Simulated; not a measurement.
Coupled-cluster diagnostics for the cluster SiW₃.

Geometry of the singlet (PBE-D4/def2-SVP):

```xyz
4

W     0.344   -1.366   -0.047
W    -0.422    1.344    0.060
W    -1.687   -0.487    0.271
Si    1.765    0.510   -0.284
```

In the def2 sets W takes a core potential; there is no spin–orbit coupling. Correlated methods freeze 5 core orbitals; core or outer-core shells of W are correlated, in sets that lack core-valence functions. Another isomer (singlet) lies 1.56 eV lower at PBE0-D4/def2-TZVP; other spin states weren't run for this one.

Problem. Estimate the CCSD(T) correlation energy, the shares of MP2 and (T), T1 and the reference's ⟨S²⟩ for: charge 0, singlet, own geometry in def2-TZVP; and the rough time on 4 threads of Arm Neoverse V2 on a shared host.

Solution. 
| state | basis | correlation (eV) | MP2 share (%) | (T) share (%) | T1 | ⟨S²⟩ (pure) | wall time | remarks |
| --- | --- | --- | --- | --- | --- | --- | --- | --- |
| charge 0, singlet, own geometry | def2-TZVP | -38.937 | 111.1 | 8.7 | 0.084 | 0.00 (0.00) | 80 s | flagged by the program, large T1, restricted SCF unstable |
Customary marks for T1 are 0.02 (closed shells), 0.045 (open shells) and about 0.05 (3d metals). T1 exceeds 0.02 in 1 of 1 rows and 0.045 in 1; the higher it lies, the less the single-reference result can be trusted.
